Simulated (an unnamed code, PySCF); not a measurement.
Members of the series GeXY, Y = hydroxy; each row names its spin state. Isolated molecules, 0 K electronic values unless said otherwise. One relaxed conformer stands for each flexible species; it need not be the lowest. Strings in code marks are SMILES.

Quantity: adiabatic spin-state energy, in kcal/mol. For a triplet the (2e,2o) space is a single restricted open-shell determinant. HF references are unrestricted for open shells and restricted for singlets.

Level 1: frozen-core fic-MRCISD+Q@CASSCF(2e,2o)/cc-pVTZ // B3LYP-D3(BJ)/def2-TZVP (unnamed code)
Level 2: HSE06/cc-pVTZ // B3LYP-D3(BJ)/def2-TZVP (unnamed code)
Level 3: B3LYP/6-311+G** (LANL2DZ on Ge) // B3LYP-D3(BJ)/def2-TZVP (PySCF)
Level 4: HF/3-21G // B3LYP-D3(BJ)/def2-TZVP (PySCF)

```json
[
 {"species": "`[OH][Ge][SH]`: multiplicity 3 minus multiplicity 1", "level 1": "57.2", "level 2": "54.2", "level 3": "53.9", "level 4": "44.0"},
 {"species": "`[NH2][Ge][OH]`: multiplicity 3 minus multiplicity 1", "level 1": "63.5", "level 2": "?", "level 3": "60.7", "level 4": "?"},
 {"species": "`[C-]#[N+][Ge][OH]`: multiplicity 3 minus multiplicity 1", "level 1": "66.2", "level 2": "62.5", "level 3": "63.4", "level 4": "52.7"},
 {"species": "`N#[C][Ge][OH]`: multiplicity 3 minus multiplicity 1", "level 1": "?", "level 2": "51.3", "level 3": "52.6", "level 4": "?"},
 {"species": "`O=[CH][Ge][OH]`: multiplicity 3 minus multiplicity 1", "level 1": "42.8", "level 2": "?", "level 3": "25.8", "level 4": "34.1"}
]
```

Question: Fill in the missing entries.

Answer: 
- `[NH2][Ge][OH]`: multiplicity 3 minus multiplicity 1, level 2: 58.8
- `[NH2][Ge][OH]`: multiplicity 3 minus multiplicity 1, level 4: 56.6
- `N#[C][Ge][OH]`: multiplicity 3 minus multiplicity 1, level 1: 54.9
- `N#[C][Ge][OH]`: multiplicity 3 minus multiplicity 1, level 4: 40.6
- `O=[CH][Ge][OH]`: multiplicity 3 minus multiplicity 1, level 2: 25.3
